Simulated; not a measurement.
Reactions of `C[SiH2]C(F)(F)F`.

Calculated with an electronic-structure code (gas phase, PBE0-D4/def2-TZVP geometries, no zero-point term in ΔE). CBS: MP2 limit from def2 TZ/QZ plus the TZ coupled-cluster correction, frozen cores. This one scheme is used for every species. Each species was taken in one conformer, which may not be the lowest.

Q: Order these by ΔE at CCSD(T)/CBS, lowest first. (Estimate.)
A. `C[SiH2]C(F)(F)F` + HCl → `FC(F)(F)Cl` + `C[SiH3]`
B. `C[SiH2]C(F)(F)F` + `BN[SiH3]` → `BN([SiH3])[SiH2]C` + `FC(F)F`
C. `C[SiH2]C(F)(F)F` + `N=CCCl` → `C/N=C\CCl` + `FC(F)(F)[SiH3]`
D. `C[SiH2]C(F)(F)F` + H₂O → `OC(F)(F)F` + `C[SiH3]`
E. `C[SiH2]C(F)(F)F` + `C#CSS` → `C#CSS[SiH2]C` + `FC(F)F`

A: E (-21.8 kcal/mol), B (-17.9 kcal/mol), D (+1.1 kcal/mol), A (+12.4 kcal/mol), C (+20.0 kcal/mol).

Largest T1 diagnostic: 0.014, for `C#CSS`.

Wall-clock times of runs on species here: PBE0-D4/def2-TZVP vibrational analysis (12 runs), 0.8 s to 3.1 min each. They ran on 2 to 4 threads of various AMD EPYC and Arm Neoverse processors (where recorded), plus one NVIDIA H100 GPU for one of the runs. Some shared hosts and GPUs; development build.
